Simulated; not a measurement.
Input:

Input:
```yaml
crystal:
  periodic: [false, false, false]
  atoms:
    - {symbol: Au, position_ang: [0.04597234, 0.01909712, 0.03720549]}
    - {symbol: Cl, position_ang: [-0.31724161, 1.56534713, -1.58194313]}
    - {symbol: O, position_ang: [0.13658963, -2.37897596, 2.01246298]}
    - {symbol: C, position_ang: [0.11142928, -1.51462772, 1.30901599]}
basis:
  gaussian:
    orbitals: def2-TZVPD
hamiltonian:
  xc: {name: wB97M-V}
total_charge: 1
magnetization: {spin_polarized: true, initial_magnetization: 1}
output: {forces: true}
```

Task: What final total energy does it print?

Result: -708.88339 Eh (wB97M-V/def2-TZVPD). The basis has 166 functions.
